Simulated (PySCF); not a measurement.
**How the electrostatic solvation energy scales with the dielectric constant**

System: CH₄BFOS, singlet, geometry from GFN2-xTB. Level: PBE/6-31G (PySCF). Sums are taken with unrounded values, so a last digit can differ.

IEF-PCM at a fixed geometry gives E(solvent) - E(gas) = -4.87 kcal/mol in 2-propanol (ε = 19.264). Other solvents: tetrahydrofuran (ε = 7.4257), chloroform (ε = 4.7113), toluene (ε = 2.3741), n-hexane (ε = 1.8819).

Q: Estimate the other solvents by scaling with f(ε) = (ε - 1)/(2ε + 1) (Onsager, for a dipole).

A: f = 0.4621 for 2-propanol; each estimate is -4.87 × f(ε)/0.4621.
| solvent | f(ε) | estimate (kcal/mol) | IEF-PCM run (kcal/mol) |
|---|---|---|---|
| tetrahydrofuran | 0.4054 | -4.27 | -4.25 |
| chloroform | 0.3561 | -3.75 | -3.71 |
| toluene | 0.2390 | -2.52 | -2.46 |
| n-hexane | 0.1851 | -1.95 | -1.90 |
The scaling leaves out higher multipoles, the cavity's shape and the solute's polarisation. Cavity and dispersion terms are in neither column.
